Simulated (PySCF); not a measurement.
**Electronic absorption of TiCp*Cl3**

Species: TiCp*Cl3, C10H15Cl3Ti (singlet state).
SMILES: `C[c]12->[Ti+]345([Cl])([Cl])([Cl])<-[c]1(C)[c]->3(C)[c-]->4(C)[c]->52C`

Theory: PySCF, TDDFT wB97X-D/def2-SVPD, vertical, gas phase, core orbitals frozen in the response. Geometry: PBE0-D3(BJ)/def2-SVP; no solvent, vibrations or thermal averaging.

```tsv
state	E (eV)	E (kJ/mol)	λ (nm)	f	|μ| (D)	main configurations (H = HOMO, L = LUMO)
S1	3.18	306	390.4	0.0001	0.10	H→L/L+1 (56%), H-1→L/L+1 (41%)
S2	3.29	318	376.5	0.0091	0.85	H→L/L+1 (≥73%), H-1→L/L+1 (≥22%)
S3	3.39	327	366.2	0.014	1.05	H-1→L/L+1 (≥60%), H→L/L+1 (≥29%)
S4	3.40	328	365.2	0.013	0.99	H-1→L/L+1 (≥69%), H→L/L+1 (≥16%)
S5	3.49	337	355.3	0.0067	0.71	H→L+2 (95%)
S6	3.51	338	353.6	0.011	0.92	H-1→L+2 (96%)
S7	4.55	439	272.2	0.0000	0.01	H-1→L+3 (57%), H→L+4 (38%)
S8	4.67	450	265.6	0.0095	0.73	H-2→L/L+1 (≥45%), H→L+4 (19%), H-1→L+3 (13%)
S9	4.67	451	265.4	0.0076	0.65	H-2→L/L+1 (≥38%), H→L+3 (20%), H-1→L+4 (19%)
S10	4.70	454	263.5	0.0076	0.65	H-2→L/L+1 (≥34%), H→L+4 (24%), H-1→L+3 (16%)
S11	4.71	454	263.4	0.0089	0.71	H-2→L/L+1 (≥40%), H→L+3 (18%), H-1→L+4 (16%)
S12	4.76	459	260.5	0.0003	0.13	H-2→L+2 (96%)
S13	4.84	467	256.1	0.0001	0.05	H-3→L/L+1 (≥48%), H-4→L/L+1 (≥44%)
S14	4.97	480	249.3	0.0013	0.26	H-3→L/L+1 (≥76%), H-4→L/L+1 (≥12%)
```

Triplets, Tamm–Dancoff:

| state | E (eV) | λ (nm) | main configurations (H = HOMO, L = LUMO) |
| --- | --- | --- | --- |
| T1 | 3.00 | 413.3 | H→L/L+1 (≥54%), H-1→L/L+1 (≥40%) |
| T2 | 3.02 | 410.7 | H-1→L/L+1 (≥71%), H→L/L+1 (≥15%) |
| T3 | 3.03 | 409.3 | H-1→L/L+1 (≥67%), H→L/L+1 (≥25%) |
| T4 | 3.05 | 406.9 | H→L/L+1 (≥87%), H-1→L/L+1 (≥9%) |

The lowest singlet comes at 390 nm (306 kJ/mol) in the visible; it is dark (f under 0.0005); its leading configuration is HOMO→LUMO/LUMO+1 (56%). The most intense listed level is S3/S4 at 3.39 eV (366 nm, f = 0.027 summed), 0.21 eV above S1. S3/S4, S8/S9 and S10/S11 lie within about 0.01 eV of each other in each set. For S1 the Löwdin share of titanium is 12% in HOMO and 70% in LUMO+1 (ligand-to-metal charge transfer by this measure); for S3 the Löwdin share of titanium is 12% in HOMO-1 and 70% in LUMO (ligand-to-metal charge transfer by this measure). Of the 14 states listed, 3 reach f = 0.01 and 4 stay under 0.0005. The oscillator strengths of these states sum to 0.089; summed over the whole spectrum of an exact calculation they would give the number of electrons, 148 (Thomas–Reiche–Kuhn). Orbital energies (eV): HOMO-3 -10.62, HOMO-2 -10.21, HOMO-1 -9.03, HOMO -9.00, LUMO -0.86, LUMO+1 -0.85, LUMO+2 -0.53. S1 lies in the visible range (380 to 750 nm), at 390 nm, dark in the vertical dipole picture (f under 0.0005); light of that wavelength is violet, and its complementary colour is yellow-green; a Tamm–Dancoff triplet lies at 413 nm, without intensity as long as spin–orbit coupling is left out. Orbitals of the list HOMO-3 to LUMO+2 that lie within 0.01 eV of each other are written together with a slash and their weights summed (≥ marks a lower bound); for degenerate orbitals outside that list single weights are arbitrary. The window holds the lowest 15 singlets. The highest level found (5.00 eV, f 0.0020 so far) is left out, since the window may have cut off a degenerate partner.

Time and hardware: the TDDFT wB97X-D/def2-SVPD run behind this (29 atoms in its input) took 4.1 min on 2 threads of Intel Xeon 6975P-C, with a peak memory of 4.1 GiB. The host was shared with other jobs.
